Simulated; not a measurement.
Program: an electronic-structure code.

The input (input.yaml):

```yaml
crystal:
  periodic: [false, false, false]
  atoms:
    - { symbol: Si, position_ang: [0.08435, -0.022572, -0.0672] }
    - { symbol: "N", position_ang: [-0.148185, -0.120999, 1.632729] }
    - { symbol: H, position_ang: [-0.909503, -0.64874, 2.040297] }
    - { symbol: H, position_ang: [0.21302, 0.576263, 2.272314] }
    - { symbol: H, position_ang: [1.519837, 0.200508, -0.374895] }
    - { symbol: O, position_ang: [-0.673921, 1.256659, -0.825814] }
    - { symbol: C, position_ang: [-2.058932, 1.441713, -0.811566] }
    - { symbol: H, position_ang: [-2.46607, 1.465436, 0.217156] }
    - { symbol: H, position_ang: [-2.297975, 2.403515, -1.291407] }
    - { symbol: H, position_ang: [-2.591423, 0.645894, -1.367347] }
    - { symbol: H, position_ang: [-0.442899, -1.310776, -0.614865] }
magnetization:
  spin_polarized: true
  initial_magnetization: 1
basis:
  gaussian: { orbitals: def2-SVP }
hamiltonian:
  xc: pbe0
  dispersion: d4
md:
  timestep: 4.0
  n_steps: 25
  ensemble: nve
  temperature: 1000.0
  initial_velocities: maxwell_boltzmann
  seed: 19307
```

Command:

```bash
$ dft run input.yaml --threads 1 --pin off --max-ram 2048MiB --backend cpu --events-out ev --progress --plain --runs-dir out
```

Problem. What does the program answer?

Solution. The input was rejected before any iteration.

```
Error: a molecule whose nuclei and cores have a total charge of 42 cannot have a net charge of 0 together with 1 unpaired electrons
```

Cost: the PBE0-D4/def2-SVP dynamics run behind this (11 atoms in its input) lasted 0.03 s of wall time on one thread of Intel Xeon Platinum 8488C (Sapphire Rapids), with a peak memory of 0.051 GiB. The host was shared, and the program was a development build.
